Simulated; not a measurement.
A set of 12 reactions (substitution), with CCSD(T)/CBS values in kJ/mol:

```
                                                                reaction     ΔE
                                       `SC1=CC1` + NH₃ → `NC1=CC1` + H₂S   11.2
                                     `C=C=CCO` + HCl → `C=C=CCl` + CH₃OH   49.4
              `C[Se][InH][Cl]` + `CB(C)S` → `CSB(C)C` + `[Cl][InH][SeH]`    3.7
      `CC=C=CCl` + `[OH][Y]([OH])[OH]` → `C[O][Y]([OH])[OH]` + `C=C=CCl`   66.5
                           `OCS[SiH2]S` + `N=CS` → `N=CSCO` + `S[SiH2]S`   -6.7
             `CCC(=O)CC(C)=O` + `O[SiH3]` → `CC(=O)O[SiH3]` + `CCC(C)=O`  -39.2
        `C[S][SbH][CH3]` + `NC(O)(O)F` → `COC(N)(O)F` + `[CH3][SbH][SH]`   35.2
                 `CC#CC#CC` + `NB(F)[SiH3]` → `CNB(F)[SiH3]` + `C#CC#CC`   57.6
                                        `CNC[SeH]` + NH₃ → `CNCN` + H₂Se   15.8
                `C[Si](F)(F)[GeH3]` + `CBO` → `CBOC` + `F[SiH](F)[GeH3]`  109.3
`[CH3][Al]([OH])[CH2]F` + `BN[SiH3]` → `BN(C)[SiH3]` + `[OH][AlH][CH2]F`   78.8
 `C[SiH2]C1=C[SiH2]1` + `C[SiH2]SS` → `C[SiH2]SSC` + `[SiH3]C1=C[SiH2]1`   38.7
```

Isolated molecules relaxed with PBE0-D4/def2-TZVP; ΔE leaves out vibrations. CBS: MP2 limit from def2 TZ/QZ plus the TZ coupled-cluster correction, frozen cores. This one scheme is used for every species. DFT in def2-TZVPP. B3LYP here is the variant with VWN-RPA as its local correlation; programs differ in this. def2 core potentials past Kr. For Ge, In, Sb, Se, Y outer-core shells are correlated without core-valence functions, which leaves a few kJ/mol of doubt a bond. Scalar relativity is left out up to krypton. One conformer a species, not always the lowest.

(1) Give the mean, mean absolute and largest difference (level minus CCSD(T)/CBS, kJ/mol) for: PBE-D4, r2SCAN-D4, B3LYP-D4, ωB97M-V, B2PLYP, r2SCAN, B3LYP, HF/def2-TZVPP, MP2/def2-TZVPP, SCS-MP2/def2-TZVPP, CCSD/def2-TZVPP, CCSD(T)/def2-TZVPP, MP2/def2-QZVPP, SCS-MP2/def2-QZVPP. (Estimate.)

The largest T1 diagnostic in the set is 0.014, for `CC(=O)O[SiH3]` (customary mark 0.02).

CCSD(T)/CBS is a level of theory with its own doubt, and the functionals carry their triple-zeta basis error, so these figures describe this set and don't rank the functionals.

Answers

(1) Computed: 
| level | mean | mean absolute | largest |
| --- | --- | --- | --- |
| PBE-D4 | -1.9 | 3.6 | -7.2 |
| r2SCAN-D4 | -1.3 | 3.7 | -7.5 |
| B3LYP-D4 | -3.3 | 4.3 | -8.0 |
| ωB97M-V | -2.0 | 3.3 | -8.1 |
| B2PLYP | -2.6 | 3.6 | -7.6 |
| r2SCAN | -1.5 | 4.0 | -8.9 |
| B3LYP | -4.5 | 5.9 | -10.5 |
| HF/def2-TZVPP | -7.4 | 8.5 | -16.9 |
| MP2/def2-TZVPP | 1.9 | 2.1 | 4.9 |
| SCS-MP2/def2-TZVPP | -1.2 | 2.0 | -4.9 |
| CCSD/def2-TZVPP | -2.1 | 3.1 | -5.9 |
| CCSD(T)/def2-TZVPP | -1.7 | 2.2 | -4.6 |
| MP2/def2-QZVPP | 2.8 | 3.0 | 5.8 |
| SCS-MP2/def2-QZVPP | -0.3 | 1.6 | -3.6 |

Wall-clock times of runs on species here (2 to 18 atoms): PBE-D4/def2-TZVPP single point (46 runs), 0.2 to 9 s each on 2 to 4 threads, plus one NVIDIA H100 GPU for 2 of the runs; B3LYP-D4/def2-TZVPP single point (46 runs), 0.25 to 8.5 s each on 2 to 4 threads, plus one NVIDIA H100 GPU for 2 of the runs; MP2/def2-QZVPP single point (40 runs), 4.3 to 43 s each on 2 to 4 threads, plus one NVIDIA H100 GPU for 3 of the runs; PBE0-D4/def2-TZVP vibrational analysis (35 runs), 1.5 s to 5.2 min each on 2 to 4 threads, plus one NVIDIA H100 GPU for one of the runs. They ran on various AMD EPYC, Arm Neoverse and Intel Xeon processors (where recorded). Some hosts and some GPUs were shared with other jobs. The program was a development build.
